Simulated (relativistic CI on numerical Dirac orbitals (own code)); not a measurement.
# Mt92+: sensitivity of the levels to the model

Base calculation: Dirac-Coulomb-Breit CI, orbitals from a KLI potential per configuration, model QED, unscaled Slater integrals.

CI space (outside the closed core [Ne]): 3s²3p⁵, 3s²3p⁴3d, 3s3p⁶, 3s3p⁵3d, 3s3p⁴3d², 3p⁶3d, 3s²3p⁴4s, 3s²3p³3d4p, 3s²3p⁴4p, 3s3p⁴3d4s, 3s²3p⁴4d, 3p⁶4s, 3s²3p⁴4f, 3s3p⁵4s, 3p⁶4p, 3s3p⁵4p, 3p⁵3d4p, 3s3p⁵4d, 3s²3p⁴5s, 3s3p⁵4f, 3s²3p³4s4p, 3s²3p⁴5p, 3s²3p⁴5d, 3s²3p⁴5f, 3s²3p⁴5g, 3s3p⁴4s², 3s²3p⁴6s, 3s3p⁵5s, 3s²3p³3d², 3s²3p²3d³, 3s3p³3d³, 3s²3p²3d²4s, 3s²3p²3d²4p, 3s²3p²3d²4d, 3p⁵3d², 3p⁴3d³, 3p⁴3d²4s, 3p⁴3d²4p, 3p⁴3d²4d, 3s²3p³3d4s, 3s3p³3d²4s, 3s²3p²3d4s², 3s²3p²3d4s4p, 3s²3p²3d4s4d, 3p⁵3d4s, 3p⁴3d4s², 3p⁴3d4s4p, 3p⁴3d4s4d, 3s²3p³4s², 3s3p³3d4s², 3s²3p²4s²4p, 3s²3p²4s²4d, 3s²3p³4p², 3s²3p²3d4p², 3s3p³3d4p², 3s²3p²4s4p², 3s²3p²4p³, 3s²3p²4p²4d. Double excitations out of closed p, d and f shells are left out; levels of such configurations are missing from the list, as are those of other unlisted configurations, and high levels can miss mixing partners. These lack a partner that the ground configuration has and come out too high: 3s²3p⁴4f, 3s3p⁵4p, 3s3p⁵4d, 3s²3p⁴5s, 3s3p⁵4f.

Variants: (1) only the first 3 configurations. Shifts of the energy above 3s²3p⁵ ²P°3/2, in eV, for the lowest level and the first level of each name with at least 55 % of one term (blank where a level changes its place among those of its configuration and J or its character, or is not in the variant):

| Level | Base | Δ(1) |
| --- | --- | --- |
| 3s²3p⁵ ²P°3/2 | 0.00 | 0.00 |
| 3s²3p⁴3d ⁴F9/2 | 865.97 | -3.66 |
| 3s²3p⁴3d ²P1/2 | 883.93 | -2.61 |
| 3s²3p⁴3d ²D5/2 | 915.89 | -2.90 |
| 3s²3p⁵ ²P°1/2 | 2521.71 | +2.90 |

At this charge energies of transitions that change n are usually good to better than 1 %, and those within a shell (Δn = 0) to a few per cent.

Ionisation energy from the two ground configurations alone: base 14724.5 eV. The NIST ASD value (theoretical) is 14700 eV.

LS names give the leading component of a level, which can be under half, so a name can repeat, a term be missing and a line seem to break the LS rules.

Time and hardware: of two timed runs behind this, the shorter took 0.12 s of wall time and the longer 21 s, on one thread of Arm Neoverse N1. The hosts were shared with other jobs.
